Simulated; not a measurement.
Reactions of C2H8BClSi, SMILES `CB(C)[SiH2]Cl`.

Computed with an electronic-structure code on PBE0-D4/def2-TZVP structures; ΔE is electronic, products minus reactants. CCSD(T)/CBS is the MP2 limit (def2-TZVPP, def2-QZVPP) plus CCSD(T) − MP2 in def2-TZVPP, frozen cores. This one scheme is used for every species. Functionals use def2-TZVPP. Elements past krypton have def2 core potentials. For Ge, In, Se, Sn outer-core shells are correlated without core-valence functions, which leaves a few kJ/mol of doubt a bond. Scalar relativity is left out up to krypton. One conformer a species, not always the lowest.

```tsv
reaction	B2PLYP (kcal/mol)	MP2/CBS(def2) (kcal/mol)	ωB97X-V (kcal/mol)	PBE-D4 (kcal/mol)
`CB(C)[SiH2]Cl` + H₂O → `CB(C)O` + `[SiH3]Cl`	-39.8	-37.2	-37.8	-34.6
`CB(C)[SiH2]Cl` + `C[NH][GeH2][Cl]` → `C[N]([SiH2]Cl)[GeH2][Cl]` + `CBC`	-20.0	-22.4	-19.1	-15.5
`CB(C)[SiH2]Cl` + `C[SeH]` → `C[Se][SiH2]Cl` + `CBC`	-19.5	-22.3	-18.3	-17.5
`CB(C)[SiH2]Cl` + `C[O][In]([CH3])[F]` → `CB(C)[SiH2]F` + `C[O][In]([CH3])[Cl]`	-20.9	-20.4	-19.9	-17.9
`CB(C)[SiH2]Cl` + `C=CCN[SiH3]` → `C=CCN[SiH2]Cl` + `CB(C)[SiH3]`	-4.3	-4.3	-4.4	-4.7
`CB(C)[SiH2]Cl` + `C[O][SnH]([NH2])[O]C` → `CB(C)[SiH2]N` + `C[O][SnH]([Cl])[O]C`	-8.0	-7.3	-7.8	-7.6
`CB(C)[SiH2]Cl` + `N[SiH](O)F` → `CB(N)[SiH2]Cl` + `C[SiH](O)F`	-16.9	-16.1	-16.3	-17.8
```

Q: Give the CCSD(T)/CBS values in the same order. (Best estimate.)

A: The calculation gave: -36.7, -20.3, -19.7, -20.5, -4.4, -7.5, -16.1 kcal/mol.

Largest T1 diagnostic: 0.016, for `C[O][In]([CH3])[F]`.

Wall times of runs on species here (3 to 15 atoms): PBE-D4/def2-TZVPP single point (21 runs), 0.25 to 23 s each on 2 to 4 threads, plus one NVIDIA H100 GPU for 4 of the runs; PBE0-D4/def2-TZVP vibrational analysis (14 runs), 0.8 s to 4.2 min each on 2 to 4 threads. They ran on various AMD EPYC, Arm Neoverse and Intel Xeon processors (where recorded). Some hosts and some GPUs were shared with other jobs. The program was a development build.
